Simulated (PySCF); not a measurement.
**C7H15B: core ionisation energies**

Compound: C7H15B.
Geometry (PBE0-D3(BJ)/def2-SVP, Å), atoms numbered from 1 in this order:
```xyz
23
C7H15B angstrom
B      1.2942    0.7305    0.9712
C      2.2070    0.3689   -0.2969
C      0.7889    0.3243   -0.7237
C      0.2693    1.4946   -1.5184
C     -0.0564   -0.6218   -0.1756
C      0.4049   -1.9465    0.3640
C     -1.5579   -0.4985   -0.2749
C     -2.1841    0.0648    0.9993
H      0.8905    1.8577    1.1501
H      1.2564   -0.0543    1.8862
H      2.7475   -0.5798   -0.2358
H      2.7854    1.1580   -0.7840
H      0.9904    2.3217   -1.4958
H      0.1368    1.1952   -2.5713
H     -0.6899    1.8795   -1.1486
H      1.4800   -1.9922    0.5673
H      0.1604   -2.7264   -0.3787
H     -0.1303   -2.2052    1.2899
H     -1.9715   -1.5023   -0.4694
H     -1.8484    0.1209   -1.1352
H     -3.2823    0.0758    0.9288
H     -1.9068   -0.5352    1.8793
H     -1.8379    1.0922    1.1851
```

Computed with PySCF, delta-SCF UKS SCAN, pcX-2 on the ionised atom, pcseg-1 elsewhere, spin-free X2C. Vertical ΔSCF values, vacuum level as zero.

List the computed XPS lines with their assignment.

```csv
atom(s),environment,level,binding energy (eV),above the level's lowest (eV),count
B1,three-coordinate boron,B 1s,194.15,0.00,1
C2,sp3 carbon bound to boron,C 1s,289.75,0.00,1
C5,fully substituted alkene carbon,C 1s,290.48,+0.73,1
C8,methyl carbon,C 1s,290.56,+0.81,1
C6,allylic carbon,C 1s,290.68,+0.93,1
C7,allylic carbon,C 1s,290.69,+0.94,1
C4,allylic carbon,C 1s,290.71,+0.96,1
C3,fully substituted alkene carbon,C 1s,290.76,+1.01,1
```

Lowest listed C 1s: C2, bonded to C, 2 H and B. Highest, 1.01 eV above it: C3, bonded to C (double bond) and 2 C. The widest gap between neighbouring values is 0.73 eV, between 289.75 and 290.48 eV. The values 290.68, 290.69 and 290.71 eV lie too close for their order to be trusted.

Express the binding energy of C 1s of C6 in atomic units and per mole.

290.68 eV = 10.6823 Eh = 28046 kJ/mol.

Geometry: PBE0-D3(BJ)/def2-SVP, one conformer, isolated molecule.

The PySCF run behind this (23 atoms in its input) took 4.3 min of wall time on one thread of Intel Xeon at 2.7 GHz, with a peak memory of 0.7 GiB. The host was shared, so the time is rough.
